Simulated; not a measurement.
All-electron atom: the copper ion Cu2+ in [Ar] 3d9.

Method: scalar-relativistic Kohn-Sham, PW91, spin-unpolarised, spherical densities, finite nucleus; Fermi nuclear charge, rms radius 3.8823 fm; computed with a radial shooting solver on a logarithmic mesh with Libxc functionals.

Energy parts (eV):
part                       energy
total                  -45011.992
kinetic                 45681.798
electron-nucleus      -107693.910
Hartree                 18830.993
exchange-correlation    -1830.873

Orbitals (lengths in bohr, moments of r in powers of bohr; <r^-3> diverges for s and p1/2; r(max) is where P^2 peaks):
| orbital | occ. | eigenvalue (eV) | <r^-3> | <r^2> | r(max) | <r^4> |
|---|---|---|---|---|---|---|
| 1s | 2 | -8878.630 | - | 0.003656 | 0.03411 | 0.00003438 |
| 2s | 2 | -1088.459 | - | 0.06528 | 0.1966 | 0.007408 |
| 2p | 6 | -943.1458 | 706.4 | 0.05227 | 0.1581 | 0.005523 |
| 3s | 2 | -140.3165 | - | 0.5825 | 0.6129 | 0.5532 |
| 3p | 6 | -97.7039 | 90.45 | 0.6554 | 0.6186 | 0.7593 |
| 3d | 9 | -29.7364 | 8.333 | 1.116 | 0.5965 | 3.270 |

The highest occupied level is 3d at -29.736 eV. The density falls to 0.001 e/bohr^3 at r = 2.93 bohr. The electron density at the nucleus is 2.241e+04 e/bohr^3 (large components only).

Time and hardware: the run behind this took 0.09 s of wall time on one thread of Arm Neoverse V2. The host was shared, so the time is rough.
